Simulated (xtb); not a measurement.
Someone meant to run GFN2-xTB (xtb) on C₂H₅S (SMILES C[CH]S), doublet, at a GFN2-xTB geometry, atoms displaced at random by about 0.06 Å a coordinate.

Input for xtb:
```
$ xtb mol.xyz --gfn 2 --chrg 0 --uhf 1 --ohess --iterations 3 --json

# file mol.xyz
8

C     -1.60785141     0.11548499     0.00278831
C     -0.45527922    -0.52965641     0.37594540
S      1.08983432     0.23449416    -0.30881641
H     -2.01759432    -0.12548523    -0.83678209
H     -2.40475598    -0.14857219     0.86360326
H     -1.64210781     1.21490045     0.10175160
H     -0.38043337    -1.73578344     0.51672122
H      0.67198309     1.32224161    -0.17701831
```

Output, abridged:

```
          :  Broyden damping             0.4000000          :
          :  net charge                          0          :
          :  unpaired electrons                  1          :
          ...................................................

 iter      E             dE          RMSdq      gap      omega  full diag
   1    -10.0668782 -0.100669E+02  0.406E+00    2.97       0.0  T
   2    -10.0839157 -0.170375E-01  0.181E+00    3.40       1.0  T
   3    -10.0855110 -0.159530E-02  0.154E+00    2.98       1.0  T

   *** convergence criteria cannot be satisfied within 3 iterations ***

         #    Occupation            Energy/Eh            Energy/eV
      -------------------------------------------------------------
         1        2.0000           -0.7171350             -19.5142
       ...           ...                  ...                  ...
         4        2.0000           -0.5159287             -14.0391
         5        2.0000           -0.5016411             -13.6504
         6        2.0000           -0.4960363             -13.4978
         7        2.0000           -0.4660799             -12.6827
         8        2.0000           -0.4318141             -11.7503
ERROR STOP

Error termination. Backtrace:
         9        2.0000           -0.3983534             -10.8397
        10        1.0000           -0.3019176              -8.2156 (HOMO)
        11                         -0.1925679              -5.2400 (LUMO)
        12                         -0.0926779              -2.5219
        13                         -0.0276858              -0.7534
        14                         -0.0159475              -0.4340
        15                          0.0149394               0.4065
       ...                                ...                  ...
        22                          0.9661031              26.2890
      -------------------------------------------------------------
                  HL-Gap            0.1093497 Eh            2.9756 eV
             Fermi-level           -0.2986891 Eh           -8.1277 eV

########################################################################
[ERROR] Program stopped due to fatal error
-3- Single point calculation terminated
-2- xtb_calculator_singlepoint: Electronic structure method terminated
-1- scf: Self consistent charge iterator did not converge
########################################################################

abnormal termination of xtb
```

Problem. Why isn't this the intended calculation, and what should change?

Solution. --iterations 3 is too few SCF cycles. The run doesn't converge: `-1- scf: Self consistent charge iterator did not converge`. Mend: leave the default.
```diff
-$ xtb mol.xyz --gfn 2 --chrg 0 --uhf 1 --ohess --iterations 3 --json
+$ xtb mol.xyz --gfn 2 --chrg 0 --uhf 1 --ohess --json
```
The mended run converges to -10.00001 Eh.
